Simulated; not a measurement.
`CCCNC` + `[CH3][GeH]([OH])[F]` → `CC[O][GeH]([CH3])[F]` + `CNC`  (substitution at a C–C bond)

Calculated with an electronic-structure code (gas phase, PBE0-D4/def2-TZVP geometries, no zero-point term in ΔE). CCSD(T)/CBS is the MP2 limit (def2-TZVPP, def2-QZVPP) plus CCSD(T) − MP2 in def2-TZVPP, frozen cores. For Ge outer-core shells are correlated without core-valence functions, which leaves a few kJ/mol of doubt a bond. Scalar relativity is left out up to krypton. One conformer a species, not always the lowest.

```json
{"species": "`CCCNC`", "SCS-MP2/def2-QZVPP energy (Eh)": "-213.40108"}
{"species": "`[CH3][GeH]([OH])[F]`", "SCS-MP2/def2-QZVPP energy (Eh)": "-2291.87203"}
{"species": "`CC[O][GeH]([CH3])[F]`", "SCS-MP2/def2-QZVPP energy (Eh)": "-2370.32940"}
{"species": "`CNC`", "SCS-MP2/def2-QZVPP energy (Eh)": "-134.92601"}
```

Q: Work out ΔE.

A: ΔE = (-2370.32940) + (-134.92601) − (-213.40108) − (-2291.87203) = 0.01770 Eh = +46.5 kJ/mol. CCSD(T)/CBS gives +47.2 kJ/mol.

Largest T1 diagnostic among the species: 0.011.

The D4 term adds +3.7 kJ/mol with B3LYP and +2.0 kJ/mol with PBE0; it sums over pairs of atoms, weighted by their polarisabilities, and B3LYP, whose exchange is more repulsive, gets the larger term. In def2-TZVPP, CCSD(T) changes the Hartree–Fock value by +12.9 kJ/mol (the triples alone add +0.8 kJ/mol) and MP2 changes it by +18.5 kJ/mol.

B3LYP here is the variant with VWN-RPA as its local correlation; programs differ in this.

Wall-clock times of runs on species here (9 to 16 atoms): PBE0-D4/def2-TZVPP single point (4 runs), 1.8 to 3.5 s each on 2 to 4 threads, plus one NVIDIA H100 GPU for one of the runs; PBE0-D4/def2-TZVP vibrational analysis (3 runs), 67 s to 2.6 min each on 2 to 4 threads. They ran on various AMD EPYC, Arm Neoverse and Intel Xeon processors (where recorded). Some hosts and some GPUs were shared, and the program was a development build.
